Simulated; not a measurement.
`CB(C)[SiH3]` and `CB([SiH3])BS` differ in one atom or group.

PBE0-D4/def2-TZVP geometries, multiplicity 1. Each molecule was computed in one conformer, which needn't be the lowest.

| property | `CB(C)[SiH3]` |
| --- | --- |
| size of the dipole moment (ωB97M-V/def2-TZVPP) / D | 1.38 |
| HOMO–LUMO gap (ωB97M-V/def2-TZVPP) / eV | 10.39 |
| LUMO energy (PBE0/def2-TZVPP) / eV | -1.31 |
| HOMO–LUMO gap (B3LYP/def2-TZVPP) / eV | 5.93 |
| size of the dipole moment (PBE/def2-TZVPP) / D | 1.40 |
| HOMO–LUMO gap (PBE/def2-TZVPP) / eV | 4.12 |

Question: What does the change do to each property? (Best estimate.)

Answer: The calculation gave: 
| property | `CB([SiH3])BS` | shift |
| --- | --- | --- |
| size of the dipole moment (ωB97M-V/def2-TZVPP) / D | 1.43 | 0.05 |
| HOMO–LUMO gap (ωB97M-V/def2-TZVPP) / eV | 9.59 | -0.80 |
| LUMO energy (PBE0/def2-TZVPP) / eV | -1.86 | -0.55 |
| HOMO–LUMO gap (B3LYP/def2-TZVPP) / eV | 5.20 | -0.73 |
| size of the dipole moment (PBE/def2-TZVPP) / D | 1.47 | 0.07 |
| HOMO–LUMO gap (PBE/def2-TZVPP) / eV | 3.45 | -0.67 |

With PBE0 the HOMO rises by 0.19 eV and the LUMO falls by 0.55 eV, so the gap narrows by about 0.74 eV. PBE moves the HOMO by 0.17 eV and ωB97M-V by 0.24 eV. Dipoles are sizes alone; their direction can turn.

B3LYP here is the variant with VWN-RPA as its local correlation; programs differ in this.

Positive LUMOs are unbound, so they and the gaps depend on the basis.

Wall-clock times of runs on species here (13 atoms): PBE0-D4/def2-TZVPP single point (2 runs), 2.2 to 4.1 s each; B97M-V/def2-TZVPP single point, 7 s; wB97M-V/def2-TZVPP single point (2 runs), 9 to 16 s each; PBE0-D4/def2-TZVP relaxation (2 runs), 44 s to 2 min each; PBE0-D4/def2-TZVP vibrational analysis, 1.8 min. They ran on 4 threads of Arm Neoverse V1 or Arm Neoverse V2. The hosts were shared with other jobs. The program was a development build.
